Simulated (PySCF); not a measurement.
PySCF input (M06-2X/def2-TZVPD):

```python
from pyscf import gto, scf, dft

mol = gto.M(
    atom='''
    C     1.57040445   -0.04344652   -0.03036290
    C     0.10254150    0.01244007    0.02963912
    C    -0.99963939    0.60743053    0.41802307
    C    -1.14161655   -0.63894360   -0.32741303
    H     1.92022337   -0.98806657    0.39556240
    H     1.90552433   -0.02517291   -1.07068165
    H     2.03366708    0.78345207    0.50775717
    H    -1.47187100    1.42186046    0.93870261
    H    -1.57768374   -0.81695595   -1.31065798
    ''',
    basis='def2-tzvpd',
    charge=0,
    spin=1,
    verbose=4,
)

mf = dft.UKS(mol, xc='m062x').density_fit(auxbasis='def2-universal-jkfit')
mf.grids.level = 4
mf.conv_tol = 1e-9
mf.max_cycle = 100
mf.max_memory = 1500
mf.kernel()
if not mf.converged:
    mf = mf.newton()
    mf.kernel(mf.make_rdm1())
for _ in range(2):
    mo, _, stable, _ = mf.stability(return_status=True)
    if stable:
        break
    mf.kernel(mf.make_rdm1(mo, mf.mo_occ))
mf.analyze()
```

Output:

```
PySCF version 2.14.0

[INPUT] verbose = 4
[INPUT] num. atoms = 9
[INPUT] num. electrons = 29
[INPUT] charge = 0
[INPUT] spin (= nelec alpha-beta = 2S) = 1
[INPUT] symmetry False subgroup None
[INPUT] Mole.unit = angstrom
[INPUT] Symbol           X                Y                Z      unit          X                Y                Z       unit  Magmom
[INPUT]  1 C      1.570404450000  -0.043446520000  -0.030362900000 AA    2.967634315298  -0.082102023865  -0.057377565348 Bohr   0.0
[INPUT]  2 C      0.102541500000   0.012440070000   0.029639120000 AA    0.193775351402   0.023508325270   0.056009819373 Bohr   0.0
[INPUT]  3 C     -0.999639390000   0.607430530000   0.418023070000 AA   -1.889044670427   1.147877341399   0.789949116050 Bohr   0.0
[INPUT]  4 C     -1.141616550000  -0.638943600000  -0.327413030000 AA   -2.157342618771  -1.207428413044  -0.618720956314 Bohr   0.0
[INPUT]  5 H      1.920223370000  -0.988066570000   0.395562400000 AA    3.628696267289  -1.867175210138   0.747504601176 Bohr   0.0
[INPUT]  6 H      1.905524330000  -0.025172910000  -1.070681650000 AA    3.600919107395  -0.047569905658  -2.023295085097 Bohr   0.0
[INPUT]  7 H      2.033667080000   0.783452070000   0.507757170000 AA    3.843073809744   1.480509844024   0.959521989084 Bohr   0.0
[INPUT]  8 H     -1.471871000000   1.421860460000   0.938702610000 AA   -2.781433080690   2.686926856748   1.773890845314 Bohr   0.0
[INPUT]  9 H     -1.577683740000  -0.816955950000  -1.310657980000 AA   -2.981390179780  -1.543823001334  -2.476784625176 Bohr   0.0

nuclear repulsion = 101.629570049845
number of shells = 77
number of NR pGTOs = 263
number of NR cGTOs = 193
basis = def2-tzvpd
ecp = {}

******** <class 'pyscf.df.df_jk.DFUKS'> ********
method = DFUKS
initial guess = minao
damping factor = 0
level_shift factor = 0
DIIS = <class 'pyscf.scf.diis.CDIIS'>
diis_start_cycle = 1
diis_space = 8
diis_damp = 0
SCF conv_tol = 1e-09
SCF conv_tol_grad = None
SCF max_cycles = 100
direct_scf = False
number electrons alpha = 15  beta = 14
XC library pyscf.dft.libxc version 7.1.2
    S. Lehtola, C. Steigemann, M. J. T. Oliveira, and M. A. L. Marques,  SoftwareX 7, 1–5 (2018)
XC functionals = m062x
    Y. Zhao and D. G. Truhlar,  Theor. Chem. Acc. 120, 215 (2008)
    Y. Zhao and D. G. Truhlar,  Theor. Chem. Acc. 120, 215 (2008)
radial grids:
    Treutler-Ahlrichs [JCP 102, 346 (1995); DOI:10.1063/1.469408] (M4) radial grids

becke partition: Becke, JCP 88, 2547 (1988); DOI:10.1063/1.454033
pruning grids: <function nwchem_prune>
grids dens level: 4
symmetrized grids: False
atomic radii adjust function: <function treutler_atomic_radii_adjust>
small_rho_cutoff = 0
Set gradient conv threshold to 3.16228e-05
tot grids = 192976
******** <class 'pyscf.df.df.DF'> ********
auxbasis = def2-universal-jkfit
init E= -156.015330654938
[...]
  beta  nocc = 14  HOMO = -0.35083532498942  LUMO = 0.00218362499176207
  HOMO = -0.204090140152  LUMO = 0.00218362499176  gap/eV = 5.61300
Extra cycle  E= -155.261221535984  delta_E= -3.81e-12  |g|= 1.28e-06  |ddm|= 1.29e-05
converged SCF energy = -155.261221535984  <S^2> = 0.75421545  2S+1 = 2.004211
uhf_internal: lowest eigs of H = [0.18286666 0.29725905 0.34098003]
<class 'pyscf.df.df_jk.DFUKS'> wavefunction is stable in the internal stability analysis
**** SCF Summaries ****
Total Energy =                        -155.261221535983623
Nuclear Repulsion Energy =             101.629570049845256
One-electron Energy =                 -408.239424444577992
Two-electron Energy =                  151.348632858749141
Two-electron Coulomb Energy =          174.795298351872702
DFT Exchange-Correlation Energy =      -23.446665493123561
HOMO-LUMO gap [eV] =                     5.612995049121020
**** MO energy ****
                             alpha | beta                alpha | beta
MO #1   energy= -10.5712294805775  | -10.5710417210274  occ= 1 | 1
MO #2   energy= -10.5577213473786  | -10.5570723673293  occ= 1 | 1
MO #3   energy= -10.5515499847895  | -10.5516376184974  occ= 1 | 1
MO #4   energy= -10.5440359767344  | -10.5366875073216  occ= 1 | 1
MO #5   energy= -0.990983809220687 | -0.980120864248576 occ= 1 | 1
MO #6   energy= -0.836509088684497 | -0.834697125510552 occ= 1 | 1
MO #7   energy= -0.663403635955746 | -0.647145852611466 occ= 1 | 1
MO #8   energy= -0.614075370716865 | -0.601818223727154 occ= 1 | 1
MO #9   energy= -0.547998824712014 | -0.541808376277579 occ= 1 | 1
MO #10  energy= -0.511078066855015 | -0.505523707550327 occ= 1 | 1
MO #11  energy= -0.501196887644316 | -0.497708134102469 occ= 1 | 1
MO #12  energy= -0.433579532910894 | -0.406952831344089 occ= 1 | 1
MO #13  energy= -0.382641144941227 | -0.364112482060232 occ= 1 | 1
MO #14  energy= -0.364227589797201 | -0.35083532498942  occ= 1 | 1
MO #15  energy= -0.204090140151827 | 0.00218362499176207 occ= 1 | 0
MO #16  energy= 0.0192572282726456 | 0.0195837536590214 occ= 0 | 0
MO #17  energy= 0.0340287629379015 | 0.0384328717206882 occ= 0 | 0
MO #18  energy= 0.0419204999129761 | 0.0402950320479401 occ= 0 | 0
MO #19  energy= 0.0544741438350594 | 0.0502282283611767 occ= 0 | 0
MO #20  energy= 0.0688422017198166 | 0.0660271496778006 occ= 0 | 0
MO #21  energy= 0.0942566380341366 | 0.0919534555872684 occ= 0 | 0
MO #22  energy= 0.101957656041973  | 0.0999786108100381 occ= 0 | 0
MO #23  energy= 0.11818294964359   | 0.111682455687196  occ= 0 | 0
MO #24  energy= 0.132624777601105  | 0.119270124301042  occ= 0 | 0
MO #25  energy= 0.143462083685521  | 0.140222356725016  occ= 0 | 0
MO #26  energy= 0.154205383311321  | 0.146722247397558  occ= 0 | 0
MO #27  energy= 0.158416087703148  | 0.152988011270121  occ= 0 | 0
MO #28  energy= 0.164894519577135  | 0.157866836134129  occ= 0 | 0
MO #29  energy= 0.193756038680215  | 0.187839690659623  occ= 0 | 0
MO #30  energy= 0.200299970590723  | 0.188249495214569  occ= 0 | 0
MO #31  energy= 0.22281370844499   | 0.21609740212289   occ= 0 | 0
MO #32  energy= 0.226491723545317  | 0.219413448813137  occ= 0 | 0
MO #33  energy= 0.233670018845703  | 0.226431030988639  occ= 0 | 0
MO #34  energy= 0.236402413347159  | 0.228884293411395  occ= 0 | 0
MO #35  energy= 0.244324410348277  | 0.235566458747264  occ= 0 | 0
MO #36  energy= 0.258540181810367  | 0.250278387500541  occ= 0 | 0
MO #37  energy= 0.264483625107437  | 0.258342685404965  occ= 0 | 0
MO #38  energy= 0.272815682364759  | 0.26529704217997   occ= 0 | 0
MO #39  energy= 0.281580401603053  | 0.276096171604424  occ= 0 | 0
MO #40  energy= 0.285986358550995  | 0.279122181377321  occ= 0 | 0
MO #41  energy= 0.294893769870616  | 0.285291722898999  occ= 0 | 0
MO #42  energy= 0.302820169203353  | 0.294240002566003  occ= 0 | 0
MO #43  energy= 0.306066419053506  | 0.29694057347486   occ= 0 | 0
MO #44  energy= 0.311671902986487  | 0.303051327880545  occ= 0 | 0
MO #45  energy= 0.312857080140315  | 0.30615443519027   occ= 0 | 0
MO #46  energy= 0.317072327945869  | 0.312152904087328  occ= 0 | 0
MO #47  energy= 0.326953622848816  | 0.32430422076602   occ= 0 | 0
MO #48  energy= 0.366323651422496  | 0.350050398295604  occ= 0 | 0
MO #49  energy= 0.368693873984804  | 0.365053834401983  occ= 0 | 0
MO #50  energy= 0.37151332456372   | 0.368237086542253  occ= 0 | 0
MO #51  energy= 0.374539258757649  | 0.373585487956245  occ= 0 | 0
MO #52  energy= 0.392627093629406  | 0.376286535511634  occ= 0 | 0
MO #53  energy= 0.401172395415966  | 0.392090346456851  occ= 0 | 0
MO #54  energy= 0.410935852516374  | 0.397711774045359  occ= 0 | 0
MO #55  energy= 0.415794026990854  | 0.407046745975342  occ= 0 | 0
MO #56  energy= 0.435998476372429  | 0.424853145283528  occ= 0 | 0
MO #57  energy= 0.442931919292587  | 0.430813436476309  occ= 0 | 0
MO #58  energy= 0.455109065743788  | 0.437441058893632  occ= 0 | 0
MO #59  energy= 0.457613116906538  | 0.448889396912525  occ= 0 | 0
MO #60  energy= 0.469958334397323  | 0.458623599124292  occ= 0 | 0
MO #61  energy= 0.475907362341142  | 0.468507711133888  occ= 0 | 0
MO #62  energy= 0.509537142973161  | 0.496501624552329  occ= 0 | 0
MO #63  energy= 0.516832910339966  | 0.50729248549223   occ= 0 | 0
MO #64  energy= 0.527402895572532  | 0.513051517886581  occ= 0 | 0
MO #65  energy= 0.53209131299925   | 0.522151115226849  occ= 0 | 0
MO #66  energy= 0.563382594768331  | 0.550016684625213  occ= 0 | 0
MO #67  energy= 0.587349561238493  | 0.583213726341094  occ= 0 | 0
MO #68  energy= 0.596397105085583  | 0.58454156762509   occ= 0 | 0
MO #69  energy= 0.611476893827403  | 0.606211941049766  occ= 0 | 0
MO #70  energy= 0.61973362401645   | 0.610543506769519  occ= 0 | 0
MO #71  energy= 0.646903043298376  | 0.63883011597146   occ= 0 | 0
MO #72  energy= 0.654991014736788  | 0.649731361993837  occ= 0 | 0
MO #73  energy= 0.678340343104187  | 0.668172885626525  occ= 0 | 0
MO #74  energy= 0.684307738017995  | 0.675341643390215  occ= 0 | 0
MO #75  energy= 0.69137354506611   | 0.685345019233288  occ= 0 | 0
MO #76  energy= 0.706842830398223  | 0.701405541453276  occ= 0 | 0
MO #77  energy= 0.727025291295689  | 0.722921898247908  occ= 0 | 0
MO #78  energy= 0.732477436925621  | 0.73055737258835   occ= 0 | 0
MO #79  energy= 0.75439334595905   | 0.746784989377296  occ= 0 | 0
MO #80  energy= 0.757602064306892  | 0.750575976684222  occ= 0 | 0
MO #81  energy= 0.760564103527871  | 0.75627991865742   occ= 0 | 0
MO #82  energy= 0.794368269149584  | 0.783762729338322  occ= 0 | 0
MO #83  energy= 0.809995628728984  | 0.803908930909948  occ= 0 | 0
MO #84  energy= 0.829965463754728  | 0.824416563176573  occ= 0 | 0
MO #85  energy= 0.863013665431783  | 0.863160515481436  occ= 0 | 0
MO #86  energy= 0.923585251412373  | 0.917571937547528  occ= 0 | 0
MO #87  energy= 0.942074441909738  | 0.942689994957753  occ= 0 | 0
MO #88  energy= 0.982824963934419  | 0.9761250150813    occ= 0 | 0
MO #89  energy= 0.990059807720952  | 0.986412612665474  occ= 0 | 0
MO #90  energy= 1.01705239525307   | 1.01577731554273   occ= 0 | 0
MO #91  energy= 1.05760226860582   | 1.05635608525125   occ= 0 | 0
MO #92  energy= 1.09447985399136   | 1.09697022477412   occ= 0 | 0
MO #93  energy= 1.14305476283436   | 1.14401274168872   occ= 0 | 0
MO #94  energy= 1.1793295715481    | 1.17768225078809   occ= 0 | 0
MO #95  energy= 1.22513378134333   | 1.22285193231314   occ= 0 | 0
MO #96  energy= 1.24914448895261   | 1.24589258834104   occ= 0 | 0
MO #97  energy= 1.27611136213178   | 1.27519050014843   occ= 0 | 0
MO #98  energy= 1.28717412973096   | 1.28550971703907   occ= 0 | 0
MO #99  energy= 1.36770626319175   | 1.36674589695621   occ= 0 | 0
MO #100 energy= 1.38288549506411   | 1.38063747319675   occ= 0 | 0
MO #101 energy= 1.40543667909117   | 1.40269426890431   occ= 0 | 0
MO #102 energy= 1.42500740025825   | 1.42151188755866   occ= 0 | 0
MO #103 energy= 1.45491946793192   | 1.45468372034193   occ= 0 | 0
MO #104 energy= 1.57350904645904   | 1.57113641219168   occ= 0 | 0
[...]
```
